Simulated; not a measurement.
Reactions of C2H6FNO2, SMILES `CNC(O)(O)F`.

Program: an electronic-structure code. Geometries: PBE0-D4/def2-TZVP. ΔE: electronic, gas phase. CCSD(T)/CBS is the MP2 limit (def2-TZVPP, def2-QZVPP) plus CCSD(T) − MP2 in def2-TZVPP, frozen cores. This one scheme is used for every species, atoms too. For atomizations the MP2-based limit and the directly extrapolated one differ by several kJ/mol either way, and by 10 to 25 for some Ge, Se and Sn compounds, so smaller differences from it don't rank the levels. Open shells (•) are unrestricted, without spin–orbit coupling. Spin–orbit coupling would lower the free atoms: a little for C, F, O. One conformer a species, not always the lowest.

```csv
reaction,HF/CBS(def2) (kJ/mol)
`CNC(O)(O)F` → 2 C• + F• + 6 H• + N• + 2 O•,3140
`CNC(O)(O)F` + H₂ → `CNC(O)F` + H₂O,-41
`CNC(O)(O)F` → `[CH2]` (triplet) + `NC(O)(O)F`,258
`CNC(O)(O)F` + `C[SiH2]S[SiH2]Cl` → `C[SiH2]S[SiH](C)Cl` + `NC(O)(O)F`,-75
`CNC(O)(O)F` + H₂O → `OC(O)(O)F` + CH₃NH₂,4
`CNC(O)(O)F` + `C=NC(=N)O` → `C=NC(=N)OC` + `NC(O)(O)F`,6
`CNC(O)(O)F` + HCl → `OC(O)(F)Cl` + CH₃NH₂,63
`CNC(O)(O)F` + H–F → `CNC(O)(F)F` + H₂O,-9
`CNC(O)(O)F` + H₂ → `CNC(O)O` + H–F,-25
```

Q: Give the CCSD(T)/CBS values in the same order. (Best estimate.)

A: the program gave: 4643, -38, 404, -88, 23, 12, 60, 3, -33 kJ/mol.

Largest T1 diagnostic: 0.015, for `C=NC(=N)O`.

Wall-clock times of runs on species here (2 to 15 atoms): CCSD(T)/def2-QZVPP single point (5 runs), 0.15 to 5.5 s each on 2 threads; CCSD(T)/def2-TZVPP single point (17 runs), 0.1 s to 5.6 min each on 2 to 4 threads, plus one NVIDIA H100 GPU for one of the runs. They ran on various AMD EPYC, Arm Neoverse and Intel Xeon processors (where recorded). Some hosts and some GPUs were shared, and the program was a development build.
